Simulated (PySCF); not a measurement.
**Polarisability and C₆ of Cf⁶⁵⁺ (californium, charge +65)**

[Ar] 3d10 4s2 4p3, high-spin 4S determinant. All numbers are calculated (PySCF 2.14, no relativity, point nucleus, in an uncontracted even-tempered set (17 s from 11 bohr⁻², ratio 2.5; 11 p from 14 bohr⁻², ratio 2.5; 7 d from 26 bohr⁻², ratio 2.5; 4 f from 67 bohr⁻², ratio 2.7; 4 g from 100 bohr⁻², ratio 2.7)). Coupled (time-dependent) response in atomic units; α is the mean over directions.

| method | mean α (bohr³) | C₆ (like pair) | S(−4) |
| --- | --- | --- | --- |
| UHF | 0.01675 | 0.001647 | 0.0005241 |
| PBE0 | 0.01596 | 0.001565 | 0.0004526 |

S(−4) is the Cauchy moment in α(ω) = α(0) + S(−4) ω² + …

α(iu) at UHF:

| u (hartree) | α(iu) (bohr³) |
| --- | --- |
| 0 | 0.01675 |
| 0.800 | 0.01643 |
| 1.60 | 0.01556 |
| 3.20 | 0.01311 |
| 4.80 | 0.01081 |
| 6.40 | 0.008994 |
| 8.00 | 0.007586 |
| 12.0 | 0.005226 |
| 16.0 | 0.003837 |
| 24.0 | 0.002419 |
| 40.0 | 0.001432 |

A single London oscillator, α(iu) = α/(1 + u²/ω²), gives C₆ = (3/4) ω α². Matching the computed C₆ needs ω = 4 × 0.001647 / (3 × 0.01675²) = 7.83 hartree.

For an ion, C₆ is the dispersion term alone; charge-induced terms of lower order in 1/R come first.

A non-relativistic calculation at this Z misses sizeable relativistic shifts. Spin-orbit coupling, which splits the p, d and f shells strongly at this Z, is absent. Spin-orbit coupling is strong in this species (close to jj coupling), so the high-spin LS determinant is a model state, not a physical level.
